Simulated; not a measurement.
The numbers below are computed, except where a source is named.
Ionisation ladder of hassium, from Hs I to Hs III. Each ion is in the ground configuration listed by NIST, and IE = E(next ion) - E(this ion). Code: a radial shooting solver on a logarithmic mesh with Libxc functionals. Model: scalar-relativistic Kohn-Sham, PBEsol, spin-polarised, spherical densities, finite nucleus; open shells are filled with parallel spins first (spin-orbit coupling, left out, can overturn this in heavy ions); Fermi nuclear charge, rms radius 5.97 fm (estimated from 0.836 A^(1/3) + 0.57 fm).

species      configuration  IE, Delta-SCF (eV)  -e(HOMO) (eV)     HOMO  IE, NIST (eV)       kind  error (eV)
Hs I     [Rn] 5f14 6d6 7s2               8.023          3.927  6d down            7.6  semi-emp.      +0.423
Hs II    [Rn] 5f14 6d5 7s2              17.748         14.222  7s down           18.2  semi-emp.      -0.452
Hs III   [Rn] 5f14 6d5 7s1              29.837         24.410    6d up           29.3  semi-emp.      +0.537

Reference values: NIST Atomic Spectra Database (exp. = measured, semi-emp. = semi-empirical, theory = theoretical value adopted there). The ionisation energy per charge of the ion left behind rises most, in proportion, at Hs III ([Rn] 5f14 6d5 7s1), from 8.874 to 9.946 eV. Against the entries that are not theoretical the mean signed error is +1.6 % and the largest +5.6 %. Open shells are spherical and high-spin; term and fine-structure splittings are not resolved. Spin-orbit splitting is averaged out at the scalar-relativistic level.

Run times: 4 timed runs behind this took 0.34 to 3.2 s of wall time each, on one thread (processor not recorded).
